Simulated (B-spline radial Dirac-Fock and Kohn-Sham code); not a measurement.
# Radiative decay of the 2p1/2 hole in Bk³⁺

System: Bk³⁺ in the configuration 1s2 2s2 2p6 3s2 3p6 3d10 4s2 4p6 4d10 4f14 5s2 5p6 5d10 5f8 6s2 6p6, inside a Watson sphere of charge -3 and radius 1.8 Å (a model of the Madelung potential; inside it an electron's potential energy is raised by 24.0 eV).

These are calculated numbers from a radial atomic solver; the model is one-electron (LDA, Dirac) transition rates at Dirac-Fock energies.

```tsv
line	multipole	energy (eV)	width (meV)	share (%)
L2-M1	E1	17816.3	117	2.12
L2-M3	E2	19385.2	6.60	0.120
L2-M4	E1	20015.1	4160	75.3
L2-N1	E1	22615.3	32.6	0.590
L2-N3	E2	23115.8	2.07	0.0375
L2-N4	E1	23410.8	978	17.7
L2-N6	E2	23857.7	7.05	0.128
L2-O1	E1	23965.5	8.90	0.161
L2-O4	E1	24236.0	208	3.78
L2-P1	E1	24315.0	1.87	0.0338
```

The listed lines hold 99.9 % of the radiative rate. The radiative width is 5.52 eV in the length form and 5.66 eV in the velocity form; the two differ because the transition energies are not eigenvalue differences of the potential that gave the orbitals.
